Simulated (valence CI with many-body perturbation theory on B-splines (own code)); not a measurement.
Values are calculated unless marked as measured or tabulated.
# Pr54+: what the settings do

Method: valence CI with perturbative core correlation (CI+MBPT): three valence electrons over a frozen Dirac-Fock core [He], radial functions for each j: 6 s, 6 p, 5 d, 3 f, 1 g, with the one-electron correlation potential Σ1, the two-electron term Σ2, the three-electron term Σ3, Breit, model QED; selected CI, second order for the rest, scaled by the run's own slope (own B-spline code, finite nucleus).

The last digits are not significant, and no measured levels were compared; by estimate large intervals hold to a few tenths of a per cent, small ones and those within an open d or f shell to about a per cent.

The reference run has the lowest level (2s^2 2p1/2) J=1/2 and an ionisation energy of 11257.0 eV. Its largest variational space holds 3655 state functions.

Levels are named by their leading jj configuration (3d3/2^4 stands for four electrons in 3d with j = 3/2), which in mixed levels can hold well under half, so a name can repeat and another be missing. Letters in brackets count levels of one name in rising energy.

Changed runs:
A. size limit of the variational space 10000 → 1500; second order for the rest on → off
B. box radius (bohr) 1.0612 → 4.05; scale of Σ1 1 → 0; scale of Σ2 1 → 0; three-electron term on → off
C. shift of the energy in Σ1 (hartree) 0 → 18.05
D. highest l in the core sums 6 → 2 (bad on purpose)

Excitation energies of the reference run in cm⁻¹, and shifts in cm⁻¹:

| Level | Reference | A | B | C | D |
| --- | --- | --- | --- | --- | --- |
| (2s 2p1/2^2) J=1/2 | 1510230 | +0.2 | +3148 | -12 | -530 |
| (2s^2 2p3/2) J=3/2 | 4269450 | +115 | -883 | +6.2 | +100 |
| (2s 2p1/2 2p3/2) J=3/2 [a] | 5322440 | +62 | +1520 | -5.6 | -419 |
| (2s 2p1/2 2p3/2) J=5/2 | 5600780 | +58 | +1992 | -5.6 | -418 |
| (2s 2p1/2 2p3/2) J=1/2 | 6042050 | +1.6 | +4034 | -5.6 | -419 |
| (2s 2p1/2 2p3/2) J=3/2 [b] | 6049470 | +72 | +3297 | -5.5 | -419 |
| (2p1/2^2 2p3/2) J=3/2 | 7647960 | +60 | +7047 | -17 | -939 |
| (2s 2p3/2^2) J=5/2 | 9737480 | +56 | +822 | +0.8 | -307 |
| (2s 2p3/2^2) J=1/2 | 10399600 | +1.2 | +1363 | +0.9 | -305 |
| (2s 2p3/2^2) J=3/2 | 10407500 | +164 | +2971 | +0.9 | -307 |
| (2p1/2 2p3/2^2) J=3/2 | 11627300 | +115 | +6003 | -11 | -840 |
| (2p1/2 2p3/2^2) J=5/2 | 11795800 | +122 | +5634 | -11 | -840 |
| Ionisation energy (eV) | 11257.0 | 0 | -0.31 | +0.0037 | +0.066 |

Cost: 5 timed runs behind this needed 1.8 to 3.8 s of wall time each (median 3.6 s), on one thread of Intel Xeon 6975P-C (Granite Rapids). The hosts were shared with other jobs.
